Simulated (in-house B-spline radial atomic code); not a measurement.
Ionisation energies along the 87-electron series, configuration 1s2 2s2 2p6 3s2 3p6 3d10 4s2 4p6 4d10 4f14 5s2 5p6 5d10 5f5/2(1) 6s2 6p6, as differences of self-consistent energies. Dirac energy differences include first-order Breit, QED and recoil terms. NIST's values go from ground level to ground level; the uncertainty of those that are theory runs from under 0.1 % in few-electron ions to several per cent in heavy many-electron ones. Computed with an all-electron radial atomic-structure program (B-spline basis): Dirac-Hartree-Fock, jj configuration that fills j = l - 1/2 first, finite nuclei.

A number in brackets counts the electrons of a j subshell.

```tsv
ion	configuration after	ionisation energy (eV)	IE/(q+1)² (eV)	-ε less Coulomb ΔSCF (eV)	Breit and QED recoil part (eV)	tabulated value (eV)	tabulated kind	computed minus tabulated (eV)
Th3+	[Xe] 4f14 5d10 6s2 6p6	26.84	1.6773	1.2109	0.11689	28.648	measured	-1.81
Pa4+	[Xe] 4f14 5d10 6s2 6p6	43.15	1.726	1.3635	0.1355	44.3	tabulated theory	-1.15
U5+	[Xe] 4f14 5d10 6s2 6p6	61.24	1.701	1.4534	0.14994	62	semi-empirical	-0.76
Np6+	[Xe] 4f14 5d10 5f5/2(1) 6s2 6p1/2(2) 6p3/2(3)	90.08	1.8383	-	-0.056653	92	tabulated theory	-1.92
```

Run times: 8 timed runs behind this needed 1.2 to 1.8 s of wall time each (median 1.3 s), on one thread (processor not recorded).
